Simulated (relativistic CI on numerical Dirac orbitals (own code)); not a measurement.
# Electric-dipole lines of Fr III

Calculated at this level of theory: Dirac-Coulomb-Breit CI, KLI orbitals optimised for each configuration, a model potential for QED, valence Slater integrals scaled by 0.85, P86 correlation energy added to each configuration (own radial code, finite nucleus).

Configuration list (outside the closed core [Xe] 4f14 5d10): 6s2 6p5, 6s2 6p4 6d, 6s 6p6, 6s2 6p4 6f, 6s2 6p4 7s, 6s2 6p4 7p, 6s 6p5 6d, 6s2 6p4 5f, 6s2 6p4 8s, 6s2 6p4 7d, 6s2 6p4 8p, 6s2 6p4 9s, 6s2 6p4 5g, 6s2 6p4 8d, 6s2 6p4 9p, 6s2 6p4 7f, 6s 6p5 6f, 6s2 6p3 5f 6d, 6s2 6p3 6d 6f, 6s 6p5 7s, 6s2 6p3 6d2, 6s2 6p2 6d3, 6s2 6p2 6d2 6f, 6s2 6p2 6d2 7s, 6s2 6p2 6d2 7p, 6s 6p3 6d3, 6p5 6d2, 6p4 6d3, 6p4 6d2 6f, 6p4 6d2 7s, 6p4 6d2 7p, 6s2 6p3 6d 7s, 6s2 6p2 6d 6f 7s, 6s2 6p2 6d 7s2, 6s2 6p2 6d 7s 7p, 6s 6p3 6d2 7s, 6s2 6p3 7s2, 6s2 6p2 6f 7s2, 6s2 6p2 7s2 7p, 6s 6p3 6d 7s2. Double excitations out of closed p, d and f shells are left out; levels of such configurations are missing from the list, as are those of other unlisted configurations, and high levels can miss mixing partners. These lack a partner that the ground configuration has and come out too high: 6s2 6p4 5f, 6s2 6p4 8s, 6s2 6p4 7d, 6s2 6p4 8p, 6s2 6p4 9s.

| λ vac (nm) | Lower | Upper | A (s⁻¹) | E lower (cm⁻¹) | E upper (cm⁻¹) |
| --- | --- | --- | --- | --- | --- |
| 42.829 | 6s2 6p5 2P°_3/2 [1] | 6s2 6p4 7d 2F_5/2 [185] | 5.13e+09 | 0.0 | 233488.4 |
| 50.532 | 6s2 6p5 2P°_3/2 [1] | 6s2 6p4 7d 2D_5/2 [96] | 4.17e+09 | 0.0 | 197893.1 |
| 50.612 | 6s2 6p5 2P°_3/2 [1] | 6s 6p6 2S_1/2 [95] | 2.76e+10 | 0.0 | 197582.1 |
| 50.635 | 6s2 6p5 2P°_1/2 [2] | 6s2 6p4 7d 2P_1/2 [202] | 1.24e+10 | 39734.2 | 237227.8 |
| 50.814 | 6s2 6p5 2P°_1/2 [2] | 6s2 6p4 7d 2D_3/2 [199] | 1.13e+10 | 39734.2 | 236530.4 |
| 52.721 | 6s2 6p5 2P°_3/2 [1] | 6s2 6p4 7d 2D_5/2 [72] | 9.84e+09 | 0.0 | 189676.2 |
| 52.729 | 6s2 6p5 2P°_3/2 [1] | 6s2 6p4 7d 2D_3/2 [71] | 1.14e+10 | 0.0 | 189647.7 |
| 57.104 | 6s2 6p5 2P°_3/2 [1] | 6s2 6p4 6d 2P_1/2 [52] | 1.30e+10 | 0.0 | 175120.0 |
| 57.262 | 6s2 6p5 2P°_1/2 [2] | 6s2 6p4 6d 2D_3/2 [152] | 8.70e+09 | 39734.2 | 214369.5 |
| 58.807 | 6s2 6p5 2P°_3/2 [1] | 6s2 6p4 6d 2F_5/2 [51] | 1.08e+10 | 0.0 | 170047.3 |
| 59.054 | 6s2 6p5 2P°_3/2 [1] | 6s2 6p4 6d 2P_3/2 [50] | 1.11e+10 | 0.0 | 169337.6 |
| 61.125 | 6s2 6p5 2P°_3/2 [1] | 6s2 6p4 7s 2D_5/2 [41] | 2.76e+09 | 0.0 | 163598.3 |
| 63.352 | 6s2 6p5 2P°_1/2 [2] | 6s 6p6 2S_1/2 [95] | 1.41e+10 | 39734.2 | 197582.1 |
| 67.545 | 6s2 6p5 2P°_1/2 [2] | 6s2 6p4 7d 2P_1/2 [66] | 7.51e+09 | 39734.2 | 187782.7 |
| 69.094 | 6s2 6p4 6d 4D_7/2 [6] | 6s2 6p3 6d2 2G°_9/2 [299] | 7.61e+09 | 115040.7 | 259771.5 |
| 71.376 | 6s2 6p4 6d 2F_7/2 [11] | 6s2 6p3 6d2 2G°_9/2 [299] | 6.98e+09 | 119668.5 | 259771.5 |
| 71.809 | 6s2 6p5 2P°_1/2 [2] | 6s2 6p4 6d 2D_3/2 [55] | 1.09e+10 | 39734.2 | 178993.4 |
| 72.000 | 6s2 6p4 7s 4P_5/2 [7] | 6s2 6p3 6d 7s 4D°_7/2 [264] | 5.29e+09 | 115273.9 | 254162.4 |
| 72.735 | 6s2 6p4 6d 4F_9/2 [9] | 6s2 6p3 6d2 2H°_11/2 [273] | 4.34e+09 | 117777.7 | 255264.0 |
| 73.019 | 6s2 6p4 6d 4D_5/2 [4] | 6s2 6p3 6d2 4F°_7/2 [249] | 5.59e+09 | 113988.3 | 250938.5 |
| 74.082 | 6s2 6p5 2P°_3/2 [1] | 6s2 6p4 6d 2D_5/2 [16] | 6.77e+09 | 0.0 | 134986.3 |
| 75.061 | 6s2 6p5 2P°_3/2 [1] | 6s2 6p4 6d 2D_3/2 [15] | 6.06e+09 | 0.0 | 133224.9 |
| 75.504 | 6s2 6p4 6d 2F_7/2 [11] | 6s2 6p3 6d2 4G°_9/2 [257] | 3.31e+09 | 119668.5 | 252112.3 |
| 76.387 | 6s2 6p5 2P°_3/2 [1] | 6s2 6p4 6d 2D_5/2 [14] | 1.94e+09 | 0.0 | 130912.7 |
| 78.609 | 6s2 6p5 2P°_3/2 [1] | 6s2 6p4 6d 2D_3/2 [12] | 3.59e+09 | 0.0 | 127211.5 |
| 240.63 | 6s2 6p4 7p 2D°_5/2 [18] | 6s2 6p4 7d 4D_7/2 [63] | 3.65e+08 | 142025.6 | 183582.3 |
| 270.49 | 6s2 6p4 7p 2P°_3/2 [35] | 6s2 6p4 7d 2D_5/2 [96] | 6.90e+08 | 160923.8 | 197893.1 |
| 278.19 | 6s2 6p4 7p 2D°_5/2 [20] | 6s2 6p4 7d 2F_7/2 [65] | 4.54e+08 | 148272.5 | 184219.3 |
| 282.36 | 6s2 6p4 7p 4D°_7/2 [21] | 6s2 6p4 7d 4F_9/2 [64] | 6.89e+08 | 148663.5 | 184079.3 |
| 299.49 | 6s2 6p4 7s 4P_5/2 [7] | 6s2 6p4 7p 4D°_7/2 [21] | 3.58e+08 | 115273.9 | 148663.5 |

Terms are leading LS components. Brackets give the number of a level in order of energy, since labels repeat. The list gives strong lines, with weight on those to low levels, without lines whose two gauges differ by over a factor of 2.5, among the lowest 331 of 7989 levels, so that lines to higher ones, which can be the strongest, are missing, and without lines across small gaps between configurations, and without 56 lines that miss the measured interval by over 3.5 %, start from a term whose rates miss tabulated ones by over 60 %, have gauges far apart or, lacking measured levels, span too small a gap for the errors found; lines with a level outside our table were not tested and can miss by more. Levels whose partners in the same complex of configurations lie outside the list can be far off, and so can their lines. Rates are taken at the computed energies, electric ones in the length gauge.

For a near-neutral ion this model can misplace configurations by up to about 10,000 cm⁻¹ (more where the count of f electrons changes) and terms by 10 to 25 % of their spread. Rates follow the energies as ν³ (E1, M1) or ν⁵ (E2), so they and the lifetimes can be off by large factors. The fine structure of a lone outer electron comes out too small, for d and f at times inverted, and misplaced configurations move strength between like terms.

LS names give the leading component of a level, which can be under half, so a name can repeat, a term be missing and a line seem to break the LS rules.

The run behind this took 12 s (wall time) on one thread of Arm Neoverse V2. The host was shared, so the time is rough.
